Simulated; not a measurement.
Reactions of `S[CH2][GeH2][Cl]`.

Calculated with an electronic-structure code (gas phase, PBE0-D4/def2-TZVP geometries, no zero-point term in ΔE). CCSD(T)/CBS is the MP2 limit (def2-TZVPP, def2-QZVPP) plus CCSD(T) − MP2 in def2-TZVPP, frozen cores. This one scheme is used for every species. Functionals use def2-TZVPP. No spin–orbit coupling; open shells (•) take unrestricted orbitals. For Ge outer-core shells are correlated without core-valence functions, which leaves a few kJ/mol of doubt a bond. Scalar relativity is left out up to krypton. Each species was taken in one conformer, which may not be the lowest.

```
                                                                 reaction  CCSD(T)/CBS(def2) (eV)
                      `S[CH2][GeH2][Cl]` + H₂S → `[SH][GeH2][Cl]` + CH₃SH                   -0.54
               `S[CH2][GeH2][Cl]` + `N=CS` → `S/C=[N]/[GeH2][Cl]` + CH₃SH                   -0.18
       `S[CH2][GeH2][Cl]` + `OC(F)(F)F` → `FC(F)(F)[O][GeH2][Cl]` + CH₃SH                       ?
                        `S[CH2][GeH2][Cl]` → `[CH2][GeH2][Cl]`• + `[SH]`•                    3.42
                          `S[CH2][GeH2][Cl]` + NH₃ → `NCS` + `[Cl][GeH3]`                    0.80
  `S[CH2][GeH2][Cl]` + `N[SiH](F)Cl` → `F[SiH](Cl)[NH][GeH2][Cl]` + CH₃SH                       ?
`S[CH2][GeH2][Cl]` + `N[SiH](Cl)Cl` → `[Cl][GeH2][NH][SiH](Cl)Cl` + CH₃SH                   -0.30
```

**Question.** Fill in the missing values. (An estimate is asked.)

**Answer.** Computed: `S[CH2][GeH2][Cl]` + `OC(F)(F)F` → `FC(F)(F)[O][GeH2][Cl]` + CH₃SH: -0.40 eV; `S[CH2][GeH2][Cl]` + `N[SiH](F)Cl` → `F[SiH](Cl)[NH][GeH2][Cl]` + CH₃SH: -0.29 eV.

Largest T1 diagnostic: 0.014, for `N=CS`.

Wall times of runs on species here (2 to 10 atoms): PBE0-D4/def2-TZVPP single point (17 runs), 0.25 to 4.6 s each on 2 to 4 threads, plus one NVIDIA H100 GPU for 3 of the runs; PBE0-D4/def2-TZVP vibrational analysis (13 runs), 2.9 s to 2.3 min each on 2 to 4 threads. They ran on various AMD EPYC, Arm Neoverse and Intel Xeon processors (where recorded). Some hosts and some GPUs were shared, so the times are rough. The program was a development build.
